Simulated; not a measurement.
C2H6INSi (`C[SiH](I)C=N`) at its PBE0-D4/def2-TZVP geometry, where that method's forces vanish. The species carries charge 0 and has multiplicity 1. I takes the def2 core potential.

```xyz
11

C    -0.1076   -0.1976   -1.6175
Si   -0.6559    0.5419   -0.0105
I    -2.8768   -0.2864    0.6302
C     0.4997    0.0575    1.3986
N     1.5354   -0.6175    1.1116
H    -0.0585   -1.2843   -1.5337
H     0.8922    0.1702   -1.8620
H    -0.7942    0.0684   -2.4228
H    -0.7767    2.0217   -0.0633
H     0.2504    0.3579    2.4272
H     2.0920   -0.8318    1.9422
```

Task: What forces (eV/Å) does B3LYP-D4/def2-TZVPP give on these atoms in the Gaussian-basis code of the program? (Estimate.)

Result: Computed: 
```
C1   0.044 -0.037 -0.095
Si2  0.091  0.220  0.007
I3  -0.214 -0.081  0.059
C4  -0.146  0.118  0.059
N5   0.157 -0.092  0.052
H6   0.002  0.059 -0.026
H7  -0.054 -0.031 -0.010
H8   0.047 -0.024  0.030
H9   0.023 -0.092 -0.003
H10  0.025 -0.022 -0.050
H11  0.024 -0.020 -0.024
```

B3LYP here is the variant with VWN-RPA as its local correlation; programs differ in this.

Wall-clock times of runs on this molecule (11 atoms): PBE0-D4/def2-TZVPP single point, 3.2 s; B3LYP-D4/def2-TZVPP single point, 5 s; PBE0-D4/def2-TZVP relaxation, 31 s; PBE0-D4/def2-TZVP vibrational analysis, 2.9 min. They ran on 4 threads of Intel Xeon at 2.8 GHz. The hosts were shared with other jobs. The program was a development build.
